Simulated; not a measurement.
The same path of BClFH₄N (8 atoms, charge 0, multiplicity 1) was run twice with different band settings. Lost on the way: B1–F2, N5–H8. Made: F2–H8.

The calculation used an electronic-structure code, RKS B3LYP-D4/def2-SVP.

Relaxed end points:

```xyz
8
Properties=species:S:1:pos:R:3
B 0.011 -0.167 0.161
F 0.215 0.640 1.254
H 0.956 -0.282 -0.597
Cl -1.599 0.171 -0.717
N -0.240 -1.670 0.810
H -0.403 -2.358 0.071
H 0.561 -1.969 1.374
H -1.073 -1.643 1.407
```

```xyz
8
Properties=species:S:1:pos:R:3
B -0.013 -0.626 -0.391
F -0.438 0.278 2.341
H 1.033 -0.056 -0.525
Cl -1.446 -0.064 -1.253
N -0.109 -1.751 0.451
H -0.939 -2.336 0.471
H 0.724 -2.202 0.816
H -0.384 -0.523 1.853
```

Common settings: movable images 7; climbing image yes; spring 5.0 eV/Å²; optimiser quadratic models (default); force threshold 0.03 eV/Å; iteration limit 60; end points relaxed.

| run | start path |
| --- | --- |
| 1 | through a guess of the saddle point |
| 2 | straight line |

(1) What does each run give, and how far can it be trusted?

Answers

(1) Run 1: converged after 17 iterations, highest image 1.544 eV above the first end. A vibrational analysis at the climbing image gives one clearly imaginary mode, 740i cm⁻¹: a first-order saddle point.
Run 2: converged after 15 iterations, highest image 1.544 eV above the first end. Another band between the same ends (7 images) ends at a top of the same energy, where a vibrational analysis finds 1 clearly imaginary mode.
The orbitals stay closed-shell, which can raise the energy where a bond breaks towards radicals; this wasn't checked here.

Wall time of the runs: B3LYP-D4/def2-SVP relaxation (8 atoms), 30 s; B3LYP-D4/def2-SVP vibrational analysis, 74 s; B3LYP-D4/def2-SVP path search (2 runs, 8 atoms), 4.3 to 4.7 min each. They ran on one thread of Arm Neoverse V2. Launch command: `dft run input.yaml --threads 1 --pin off --max-ram 2048MiB --backend cpu --events-out ev --progress --plain --runs-dir out`. The times give a sense of scale, and aren't a controlled comparison. The hosts were shared, and the program was a development build.
